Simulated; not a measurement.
`C[NH+](C)[GaH3-]` → `C[NH2+][GaH3-]` + `[CH2]` (triplet) at 600 K and 1 bar (formal loss of a carbene).

Isolated molecules relaxed with PBE0-D4/def2-TZVP; ΔE leaves out vibrations. CCSD(T)/CBS is the MP2 limit (def2-TZVPP, def2-QZVPP) plus CCSD(T) − MP2 in def2-TZVPP, frozen cores. This one scheme is used for every species. Triplets are unrestricted, without spin–orbit coupling. For Ga outer-core shells are correlated without core-valence functions, which leaves a few kJ/mol of doubt a bond. Scalar relativity is left out up to krypton.

```json
{"species": "`C[NH+](C)[GaH3-]`", "CCSD(T)/CBS energy (Eh)": "-2060.75666", "H − E (kJ/mol)": "372.6", "S (J/(mol·K))": "451.7"}
{"species": "`C[NH2+][GaH3-]`", "CCSD(T)/CBS energy (Eh)": "-2021.50267", "H − E (kJ/mol)": "286.8", "S (J/(mol·K))": "407.8"}
{"species": "`[CH2]` (triplet)", "CCSD(T)/CBS energy (Eh)": "-39.09499", "H − E (kJ/mol)": "66.5", "S (J/(mol·K))": "220.8"}
```

H − E and S are ideal-gas, rigid-rotor, harmonic terms from PBE0-D4/def2-TZVP, with the whole ground term of open shells counted as degenerate. 1 Eh = 2625.50 kJ/mol, R = 8.31446 J/(mol·K).

Problem. By hand: ΔE, ΔH, ΔS and ΔG.

Solution. ΔE = (-2021.50267) + (-39.09499) − (-2060.75666) = 0.15900 Eh = 417.5 kJ/mol. Δ(H − E) = 286.8 + 66.5 − 372.6 = -19.3, so ΔH = 398.2 kJ/mol. ΔS = 407.8 + 220.8 − 451.7 = 176.9 J/(mol·K). ΔG = 398.2 − 600 × (176.9)/1000 = 292.1 kJ/mol.

Problem. By hand: the equilibrium constant, and the temperature at which ΔG would vanish if ΔH and ΔS stayed fixed.

Solution. log₁₀ K = −ΔG/(RT ln 10) = -25.4. ΔG = 0 at ΔH/ΔS = 2251 K.

The number of gas molecules changes by +1, which sets the sign of ΔS. A doubt of 5 kJ/mol in ΔE shifts log₁₀ K by 0.4 here. A triplet takes part, so the spin changes. These are equilibria of isolated gas molecules and say nothing of rates. Largest T1 diagnostic: 0.012 (customary marks: 0.02 for closed shells, 0.045 for open ones).

Wall-clock times of runs on species here (3 to 14 atoms): PBE0-D4/def2-TZVPP single point (3 runs), 0.5 to 6 s each on 2 to 4 threads; CCSD(T)/def2-QZVPP single point, 5.5 s on 2 threads; PBE0-D4/def2-TZVP relaxation (3 runs), 2.4 to 47 s each on 2 to 4 threads; MP2/def2-QZVPP single point (2 runs), 34 to 43 s each on 2 to 4 threads; CCSD(T)/def2-TZVPP single point (3 runs), 1 s to 5 min each on 2 to 4 threads; PBE0-D4/def2-TZVP vibrational analysis (3 runs), 1.9 s to 5.8 min each on 2 to 4 threads. The processor was AMD EPYC 7R13 (where recorded). Some hosts were shared, and the program was a development build.
